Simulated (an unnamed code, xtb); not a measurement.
**A geometry optimisation of C3H3ClO2Zn with r2SCAN-D4/def2-SVP**

The starting geometry of this gas-phase singlet is a given trial structure shaken by 0.3 Å.

```xyz
10

C    -0.9211   -0.2359   -0.8919
C    -0.7771    1.0608   -0.4331
C     0.0938    0.9841    0.0809
Cl    1.9379   -2.9261    1.0230
O    -0.4144   -1.3960   -1.3641
O     0.8396    0.5663    1.0354
Zn    0.5172   -1.4048    0.9991
H    -1.4474   -0.1845   -2.1987
H    -1.4301    1.6873   -1.8362
H     0.9092    2.4342    0.6826
```

Task: One run relaxed it with r2SCAN-D4/def2-SVP. What is a likely outcome?

Result: It ends as a structure given below by its coordinates. Distances that change by over a tenth: C1–H8 (1.41 → 1.11 Å), C2–C3 (1.01 → 1.40 Å). Contacts that close: C2–H9 (1.67 → 1.09 Å), C3–H10 (1.77 → 1.11 Å), O5–Zn7 (2.54 → 1.93 Å).

The energy falls by 18.58 eV over 11 steps:

| step | E − E(last) (eV) |
| --- | --- |
| 1 | 18.578 |
| 2 | 7.307 |
| 3 | 2.633 |
| 4 | 1.074 |
| 5 | 0.338 |
| 7 | 0.012 |
| 8 | 0.000 |
| 9 | 0.000 |
| 10 | 0.000 |
| 11 | 0.000 |

Final geometry (Å):

| atom | x (Å) | y (Å) | z (Å) |
| --- | --- | --- | --- |
| C | -0.9255 | -0.2310 | -1.3313 |
| C | -0.6626 | 1.0448 | -0.8088 |
| C | 0.2197 | 1.2916 | 0.2545 |
| Cl | 1.8349 | -3.1080 | 1.3748 |
| O | -0.4295 | -1.3363 | -0.9460 |
| O | 0.9035 | 0.4362 | 0.8999 |
| Zn | 0.8417 | -1.4556 | 0.5058 |
| H | -1.6431 | -0.2988 | -2.1737 |
| H | -1.1761 | 1.8981 | -1.2573 |
| H | 0.3448 | 2.3443 | 0.5790 |

From the same start GFN2-xTB reaches the same bonding as this run.

From so rough a start the end depends on the optimiser's path, so another program may land elsewhere. The end wasn't checked by frequencies. Run with the unnamed code, 53 s on 2 threads of Arm Neoverse V2, on a shared host.
